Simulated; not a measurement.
Species: Tc+. Configuration: [Kr] 4d4.75 5s1 4f0.25 (fractional occupations, a model configuration).

Method: scalar-relativistic Kohn-Sham, exchange-only LDA, spin-polarised, spherical densities, finite nucleus; open shells are filled with parallel spins first (spin-orbit coupling, left out, can overturn this in heavy ions); Fermi nuclear charge, rms radius 4.4112 fm; computed with a radial shooting solver on a logarithmic mesh with Libxc functionals.

Energy parts (hartree):
total: -4277.04225
kinetic: 4417.92214
electron-nucleus: -10303.99996
Hartree: 1728.81952
exchange: -119.78396

Orbitals (lengths in bohr, moments of r in powers of bohr; <r^-3> diverges for s and p1/2; r(max) is where P^2 peaks):
orbital  occ.  eigenvalue (hartree)   r(max)     <r^-3>
1s up       1             -766.0958  0.02231          -
1s down     1             -766.0950  0.02231          -
2s up       1             -109.5776   0.1263          -
2s down     1             -109.5546   0.1263          -
2p up       3             -98.17092   0.1009       2765
2p down     3             -98.15295   0.1009       2766
3s up       1             -19.31014   0.3728          -
3s down     1             -19.29258   0.3729          -
3p up       3             -15.56779   0.3659      467.6
3p down     3             -15.54865   0.3660      467.6
3d up       5              -9.49225   0.3109      62.61
3d down     5              -9.46695   0.3110      62.64
4s up       1              -3.05342   0.9496          -
4s down     1              -2.92327   0.9445          -
4p up       3              -2.02888    1.024      70.40
4p down     3              -1.88670    1.016      72.50
4d up    4.75              -0.60688    1.274      5.064
4d down     0              -0.43980    1.251      5.323
4f up    0.25              -0.05877    10.71   0.001841
4f down     0              -0.03257    14.70  0.0005253
5s up       1              -0.48733    2.553          -
5s down     0              -0.32608    2.617          -
5p up       0              -0.30264    3.095      6.796
5p down     0              -0.17392    3.448      4.217
5d up       0              -0.11248    5.620     0.2911
5d down     0              -0.06294    7.843    0.08902
5f up       0              -0.03159    20.77   0.001402
5f down     0              -0.02075    31.19  0.0002725
6s up       0              -0.14180    6.725          -
6s down     0              -0.09312    7.734          -

The highest occupied level is 4f up at -1.599 eV. The configuration is held as typed, so some empty levels lie below it. The density falls to 0.001 e/bohr^3 at r = 4.13 bohr. The electron density at the nucleus is 1.018e+05 e/bohr^3 (large components only). The spin density at the nucleus is 14.48 e/bohr^3 (1s 0.00, 2s -0.90, 3s 0.00, 4s -3.49, 5s 18.88). Summed over all electrons, <r^2> = 78.49 bohr^2, which gives a Langevin (diamagnetic) susceptibility term of -62.2 x 10^-6 cm^3/mol.

Cost: the calculation behind this needed 0.29 s of wall time on one thread (processor not recorded).
